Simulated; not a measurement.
`CC(C)BCl` + NH₃ → `NBCl` + `CCC` at 500 K and 1 bar (ligand exchange at a B–C bond).

Isolated molecules relaxed with PBE0-D4/def2-TZVP; ΔE leaves out vibrations. CBS: MP2 limit from def2 TZ/QZ plus the TZ coupled-cluster correction, frozen cores. This one scheme is used for every species. Each species was taken in one conformer, which may not be the lowest.

```json
{"species": "`CC(C)BCl`", "CCSD(T)/CBS energy (Eh)": "-603.58867", "H − E (kJ/mol)": "328.2", "S (J/(mol·K))": "412.4"}
{"species": "NH₃", "CCSD(T)/CBS energy (Eh)": "-56.50880", "H − E (kJ/mol)": "108.2", "S (J/(mol·K))": "211.8"}
{"species": "`NBCl`", "CCSD(T)/CBS energy (Eh)": "-541.16722", "H − E (kJ/mol)": "135.0", "S (J/(mol·K))": "303.4"}
{"species": "`CCC`", "CCSD(T)/CBS energy (Eh)": "-118.98051", "H − E (kJ/mol)": "304.1", "S (J/(mol·K))": "314.1"}
```

H − E and S are ideal-gas, rigid-rotor, harmonic terms from PBE0-D4/def2-TZVP, for one conformer and one mirror image of each species. 1 Eh = 2625.50 kJ/mol, R = 8.31446 J/(mol·K).

Problem. By hand: ΔE, ΔH, ΔS and ΔG.

Solution. ΔE = (-541.16722) + (-118.98051) − (-603.58867) − (-56.50880) = -0.05026 Eh = -132.0 kJ/mol. Δ(H − E) = 135.0 + 304.1 − 328.2 − 108.2 = 2.7, so ΔH = -129.3 kJ/mol. ΔS = 303.4 + 314.1 − 412.4 − 211.8 = -6.7 J/(mol·K). ΔG = -129.3 − 500 × (-6.7)/1000 = -126.0 kJ/mol.

Problem. By hand: the equilibrium constant, and the temperature at which ΔG would vanish if ΔH and ΔS stayed fixed.

Solution. log₁₀ K = −ΔG/(RT ln 10) = 13.2. ΔG = 0 at ΔH/ΔS = 19299 K, far beyond where these terms or the molecules hold.

The number of gas molecules stays the same, so ΔS is small and ΔH decides. A doubt of 5 kJ/mol in ΔE shifts log₁₀ K by 0.5 here. Other conformers and mirror images would add mixing entropy, several J/(mol·K) or more a flexible species. Modes under 60 cm⁻¹, often nearly free rotors, make the harmonic entropy too high. These are equilibria of isolated gas molecules and say nothing of rates. Largest T1 diagnostic: 0.011 (customary marks: 0.02 for closed shells, 0.045 for open ones).

Wall times of runs on species here (4 to 13 atoms): PBE0-D4/def2-TZVP relaxation (4 runs), 2.4 to 49 s each; PBE0-D4/def2-TZVP vibrational analysis (4 runs), 7.5 s to 3.2 min each. They ran on 2 to 4 threads of AMD EPYC 7R13 or Arm Neoverse V1 (where recorded). Some hosts were shared with other jobs. The program was a development build.
